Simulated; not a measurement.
All-electron atom: Ca2+ in [Ar]. Method: non-relativistic Kohn-Sham, r2SCAN, spin-polarised, spherical densities, point nucleus; meta-GGA in the generalised Kohn-Sham scheme; computed with a radial shooting solver on a logarithmic mesh with Libxc functionals.

Radial electron density D(r) = 4 pi r^2 rho(r):

| r (bohr) | D(r) (e/bohr) |
|---|---|
| 0.006428 | 2.136 |
| 0.007247 | 2.628 |
| 0.008171 | 3.219 |
| 0.00914 | 3.875 |
| 0.01031 | 4.702 |
| 0.01162 | 5.672 |
| 0.0131 | 6.798 |
| 0.01465 | 7.994 |
| 0.01652 | 9.434 |
| 0.01863 | 11.03 |
| 0.021 | 12.76 |
| 0.02349 | 14.46 |
| 0.02649 | 16.34 |
| 0.02986 | 18.18 |
| 0.03367 | 19.90 |
| 0.03796 | 21.40 |
| 0.04246 | 22.49 |
| 0.04788 | 23.23 |
| 0.05398 | 23.45 |
| 0.06086 | 23.13 |
| 0.06808 | 22.36 |
| 0.07676 | 21.14 |
| 0.08654 | 19.72 |
| 0.09758 | 18.37 |
| 0.1091 | 17.43 |
| 0.1231 | 17.03 |
| 0.1387 | 17.41 |
| 0.1564 | 18.58 |
| 0.175 | 20.22 |
| 0.1973 | 22.17 |
| 0.2224 | 23.80 |
| 0.2508 | 24.57 |
| 0.2805 | 24.16 |
| 0.3163 | 22.37 |
| 0.3566 | 19.36 |
| 0.4021 | 15.61 |
| 0.4533 | 11.81 |
| 0.5071 | 8.849 |
| 0.5717 | 6.761 |
| 0.6446 | 5.943 |
| 0.7268 | 6.157 |
| 0.8129 | 6.855 |
| 0.9166 | 7.557 |
| 1.033 | 7.762 |
| 1.165 | 7.286 |
| 1.303 | 6.295 |
| 1.469 | 4.887 |
| 1.657 | 3.424 |
| 1.868 | 2.154 |
| 2.089 | 1.260 |
| 2.356 | 0.6294 |
| 2.656 | 0.2747 |
| 2.995 | 0.1035 |
| 3.35 | 0.03603 |
| 3.777 | 0.009806 |
| 4.258 | 0.002195 |

D(r) has 3 maxima, at r = 0.0536, 0.255, 1.01 bohr, and minima at 0.123, 0.666 bohr, inside which lie 2.15, 10.36 electrons.

Timing: the calculation behind this took 0.14 s of wall time on one thread (processor not recorded).
